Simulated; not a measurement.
Program: an electronic-structure code.

input.yaml

```yaml
accuracy: low
crystal:
  lattice:
    - [5.708267, 0.0, 0.0]
    - [0.0, 5.708267, 0.0]
    - [0.0, 0.0, 5.708267]
  atoms:
    - { symbol: O, position: [0.82949774, 0.32237608, 0.4648701] }
    - { symbol: H, position: [0.69465405, 0.25389004, 0.38216393] }
    - { symbol: H, position: [0.89787497, 0.40867126, 0.31404432] }
    - { symbol: O, position: [-0.00091676, 0.89855189, 0.55708055] }
    - { symbol: H, position: [-0.04469522, 1.07817038, 0.54358501] }
    - { symbol: H, position: [0.04084709, 0.83547662, 0.40419135] }
    - { symbol: O, position: [0.35877879, 0.44726394, 0.73890573] }
    - { symbol: H, position: [0.26150201, 0.51603783, 0.84953445] }
    - { symbol: H, position: [0.41274298, 0.29822526, 0.80979657] }
    - { symbol: O, position: [0.47648079, 0.74403942, 0.31118024] }
    - { symbol: H, position: [0.32834122, 0.68499287, 0.26797935] }
    - { symbol: H, position: [0.50261392, 0.8551255, 0.18255206] }
    - { symbol: Ca, position: [0.70125684, 0.66274393, 0.67819454] }
    - { symbol: Cl, position: [-0.3838098, 0.0547128, -0.08616967] }
    - { symbol: Cl, position: [-0.01859731, 0.59368925, 0.04341482] }
basis:
  ecutwfc: 420.0
kpoints:
  mp_grid: { grid: [1, 1, 1] }
hamiltonian:
  xc: pbe
  dispersion: d3bj
scf:
  occupations: { method: fermi_dirac, width: 0.05 }
  lower_state_search: "off"
  max_iter: 78
md:
  timestep: 0.5
  n_steps: 25
  ensemble: nvt_nose_hoover
  temperature: 350.0
  initial_velocities: maxwell_boltzmann
  seed: 578257
  nose_hoover: { tau: 100.0, chain_length: 5 }
  masses: [{ species: H, mass: 2.014 }]
  dt: 0.5
```

Run as:

```bash
$ dft run input.yaml --threads 1 --pin off --max-ram 3072MiB --backend cpu --events-out ev --progress --plain --runs-dir out
```

Problem. What does the program answer?

Solution. The input was rejected before any iteration.

```
Error: YAML parse error: error: line 43 column 3: unknown field `dt`, expected one of timestep, n_steps, ensemble, temperature, temperature_schedule, friction, pressure, stress_2d, fix_cell, beads, quantum_up_to, nose_hoover, initial_velocities, initial_site_velocities, seed, constraints, density_extrapolation, masses
  --> <input>:43:3
   |
41 |   nose_hoover: { tau: 100.0, chain_length: 5 }
42 |   masses: [{ species: H, mass: 2.014 }]
43 |   dt: 0.5
   |   ^ unknown field `dt`, expected one of timestep, n_steps, ensemble, temperature, temperature_schedule, friction, pressure, stress_2d, fix_cell, beads, quantum_up_to, nose_hoover, initial_velocities, initial_site_velocities, seed, constraints, density_extrapolation, masses
44 | checkpoint: { write: ck, compress: false, write_wavefunctions: fals…
```

The PBE-D3(BJ) dynamics run behind this (15 atoms in its input) lasted 0.02 s of wall time on one thread of Arm Neoverse V1. The host was shared, and the program was a development build.
